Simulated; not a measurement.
The einsteinium ion Es49+, configuration [Kr] 4d10 4f4. Method: Dirac Kohn-Sham, PBE, spin-unpolarised, spherical densities, point nucleus; open shells are shared between the two j in proportion to 2j + 1; computed with a radial shooting solver on a logarithmic mesh with Libxc functionals.

Unscreened Slater integrals over Kohn-Sham orbitals (eV). Large and small components are both included. Empty in this configuration: 5s1/2.

F0(4f7/2,4f7/2): 90.078
F2(4f7/2,4f7/2): 48.460
F4(4f7/2,4f7/2): 31.824
F6(4f7/2,4f7/2): 23.352
F0(4f7/2,4f5/2): 90.695
F2(4f7/2,4f5/2): 48.677
F4(4f7/2,4f5/2): 31.939
G2(4f7/2,4f5/2): 48.010
G4(4f7/2,4f5/2): 31.520
G6(4f7/2,4f5/2): 23.126
F0(4f7/2,4d5/2): 85.115
F2(4f7/2,4d5/2): 42.234
F4(4f7/2,4d5/2): 27.364
G1(4f7/2,4d5/2): 41.938
G3(4f7/2,4d5/2): 29.349
G5(4f7/2,4d5/2): 21.690
F0(4f7/2,4d3/2): 86.503
F2(4f7/2,4d3/2): 43.217
G3(4f7/2,4d3/2): 30.435
G5(4f7/2,4d3/2): 22.396
F0(4f7/2,5s1/2): 60.250
G3(4f7/2,5s1/2): 6.4331
F0(4f5/2,4f5/2): 91.332
F2(4f5/2,4f5/2): 48.919
F4(4f5/2,4f5/2): 32.074
F0(4f5/2,4d5/2): 85.625
F2(4f5/2,4d5/2): 42.188
F4(4f5/2,4d5/2): 27.235
G1(4f5/2,4d5/2): 41.320
G3(4f5/2,4d5/2): 28.928
G5(4f5/2,4d5/2): 21.381
F0(4f5/2,4d3/2): 87.043
F2(4f5/2,4d3/2): 43.204
G1(4f5/2,4d3/2): 43.935
G3(4f5/2,4d3/2): 30.461
F0(4f5/2,5s1/2): 60.434
G3(4f5/2,5s1/2): 6.3259
F0(4d5/2,4d5/2): 82.409
F2(4d5/2,4d5/2): 41.844
F4(4d5/2,4d5/2): 28.467
F0(4d5/2,4d3/2): 83.602
F2(4d5/2,4d3/2): 42.290
G2(4d5/2,4d3/2): 41.856
G4(4d5/2,4d3/2): 28.493
F0(4d5/2,5s1/2): 59.276
G2(4d5/2,5s1/2): 7.3638
F0(4d3/2,4d3/2): 84.875
F2(4d3/2,4d3/2): 42.876
F0(4d3/2,5s1/2): 59.686
G2(4d3/2,5s1/2): 6.9835
F0(5s1/2,5s1/2): 50.354

The calculation behind this took 0.14 s of wall time on one thread (processor not recorded).
